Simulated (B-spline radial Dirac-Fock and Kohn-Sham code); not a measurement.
What relativity does to the binding energies of Rn⁵⁺

System: the Rn⁵⁺ ion, 1s2 2s2 2p6 3s2 3p6 3d10 4s2 4p6 4d10 4f14 5s2 5p6 5d10 6s2 6p1.

Both columns are ΔSCF binding energies of the configuration average from a radial atomic solver: non-relativistic Hartree-Fock with a point nucleus, and Dirac-Fock with a finite nucleus and the Coulomb interaction alone, averaged over the two j levels with weights 2j+1.

| shell | Hartree-Fock (eV) | Dirac-Fock (eV) | shift (eV) | shift (%) |
| --- | --- | --- | --- | --- |
| 1s | 87875.4 | 99041.0 | +11165.56 | +12.71 |
| 2s | 15159.6 | 18199.4 | +3039.79 | +20.05 |
| 2p | 14605.1 | 15640.8 | +1035.69 | +7.09 |
| 3s | 3795.0 | 4565.9 | +770.95 | +20.32 |
| 3p | 3528.5 | 3821.2 | +292.78 | +8.30 |
| 3d | 3036.3 | 3009.3 | -27.03 | -0.89 |
| 4s | 967.7 | 1168.7 | +200.98 | +20.77 |
| 4p | 847.1 | 918.4 | +71.34 | +8.42 |
| 4d | 625.1 | 614.3 | -10.75 | -1.72 |
| 4f | 319.2 | 292.0 | -27.13 | -8.50 |
| 5s | 239.9 | 282.1 | +42.12 | +17.56 |
| 5p | 194.2 | 205.6 | +11.44 | +5.89 |
| 5d | 115.7 | 110.8 | -4.82 | -4.17 |
| 6s | 69.01 | 77.18 | +8.17 | +11.83 |
| 6p | 58.70 | 60.47 | +1.77 | +3.01 |

Relativity binds 1s, 2s, 2p, 3s, 3p, 4s, 4p, 5s, 5p, 6s, 6p more strongly, among those listed most of all 4s in relative terms, and 3d, 4d, 4f, 5d more weakly, because the contracted s and p shells screen the nucleus better.

Values without a named source are computed, but for edge energies of neutral atoms, which are taken from tables.
